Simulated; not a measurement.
The numbers below are computed, except where a source is named.
Correlation energies from several functionals, in hartree. Species: Zn+ [Ar] 3d10 4s1; Cd+ [Kr] 4d10 5s1; Mc [Rn] 5f14 6d10 7s2 7p3; Ar [Ar]; Tl3+ [Xe] 4f14 5d10. Level of theory: non-relativistic Kohn-Sham, exchange-only PBE, spin-polarised, spherical densities, point nucleus (a radial shooting solver on a logarithmic mesh with Libxc functionals). Every spin shell is full or empty, so the densities are truly spherical. Functionals are evaluated on that one density, not self-consistently.

| functional | Zn+ | Cd+ | Mc | Ar | Tl3+ |
|---|---|---|---|---|---|
| PW92 | -2.6054 | -4.5050 | -12.514 | -1.4222 | -8.3055 |
| Chachiyo | -2.5654 | -4.4449 | -12.392 | -1.3964 | -8.2167 |
| PBEsol | -1.5743 | -2.8374 | -8.4569 | -0.81523 | -5.4679 |
| LYP | -1.3961 | -2.3914 | -6.3883 | -0.75082 | -4.3060 |
| P86 | -1.5586 | -2.8381 | -8.5126 | -0.79825 | -5.4862 |
| TPSS | -1.3759 | -2.5078 | -7.6067 | -0.70678 | -4.8893 |
| revTPSS | -1.3973 | -2.5376 | -7.6595 | -0.72409 | -4.9270 |
| SCAN | -1.3902 | -2.5038 | -7.6662 | -0.69126 | -4.9024 |

Time and hardware: 5 timed runs behind this needed 0.31 to 0.75 s of wall time each (median 0.47 s), on one thread (processor not recorded).
